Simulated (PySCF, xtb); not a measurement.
Al2(mu-NMe2)2(H)4 (C₄H₁₆Al₂N₂), SMILES C[N](C)[AlH2].[AlH2][N](C)C (of the two monomers; the molecule is their bridged dimer), neutral, multiplicity 1.

GFN2-xTB (xtb) at its own geometry gives an orbital gap of 5.53 eV and a dipole moment of 0.89 D.

The structure is a stationary point at ωB97X-D3(BJ)/def2-SVP. The isomer is the one that the SMILES or the coordinates give; other isomers of the formula were not compared.

Q: What does PySCF with HF/def2-SVP give? (The exact figures need the calculation; the answer reports its results.)

A: gap 13.97 eV (levels -10.79 and 3.18 eV), dipole 0.02 D.
